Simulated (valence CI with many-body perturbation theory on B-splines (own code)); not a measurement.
**Og CXII in three bases**

Calculated by relativistic CI+MBPT: five valence electrons over a frozen Dirac-Fock core [He], a basis of 9 s, 9 p, 8 d, 6 f, 3 g, 1 h functions for each j, with the one-electron correlation potential Σ1, the two-electron term Σ2, the three-electron term Σ3, Breit, model QED; selected CI, second order for the rest, scaled by the run's own slope (own B-spline code, finite nucleus).

The last digits are not significant, and no measured levels were compared; by estimate large intervals hold to a few tenths of a per cent, small ones and those within an open d or f shell to about a per cent. Among the levels kept, up to 2300 cm⁻¹ of a level comes from second order outside the variational space, and about a tenth of that is noise between levels of different J, which matters for small intervals. The start configuration was taken from a lighter ion of the sequence.

The reference run has the lowest level (2s^2 2p1/2^2 2p3/2) J=3/2 and an ionisation energy of 45453.3 eV. Its largest variational space holds 20000 state functions.

Levels are named by their leading jj configuration (3d3/2^4 stands for four electrons in 3d with j = 3/2), which in mixed levels can hold well under half, so a name can repeat and another be missing.

Changed runs:
A. basis 6 s, 6 p, 5 d, 3 f, 1 g
B. basis 5 s, 5 p, 4 d, 2 f

Excitation energies of the reference run in eV, and shifts in cm⁻¹:

```
                     Level  Reference      A       B
(2s^2 2p1/2 2p3/2^2) J=3/2      15145  +2632   +3032
(2s^2 2p1/2 2p3/2^2) J=5/2      15151  +3096   +3892
(2s^2 2p1/2 2p3/2^2) J=1/2      15280  +2543   +3014
(2s 2p1/2^2 2p3/2^2) J=5/2      15659  +2197   +1968
(2s 2p1/2^2 2p3/2^2) J=1/2      15883  +1691   +1143
(2s 2p1/2^2 2p3/2^2) J=3/2      15888  +2136   +2046
   (2s^2 2p1/2^2 3s) J=1/2      20481   -225    -284
(2s^2 2p1/2^2 3p1/2) J=1/2      20643   -392    -985
(2s^2 2p1/2^2 3p3/2) J=3/2      25105   +397    +235
(2s^2 2p1/2^2 3d3/2) J=3/2      25257  +1044   +2232
(2s^2 2p1/2^2 3d5/2) J=5/2      26081   +990   +1836
      (2s^2 2p3/2^3) J=3/2      30551  +4080   +4718
    Ionisation energy (eV)    45453.3  +0.06  +0.033
```

Time and hardware: 3 timed runs behind this took 14 to 29 s of wall time each, on one thread of Intel Xeon Platinum 8259CL (Skylake/Cascade Lake). The hosts were shared, so the times are rough.
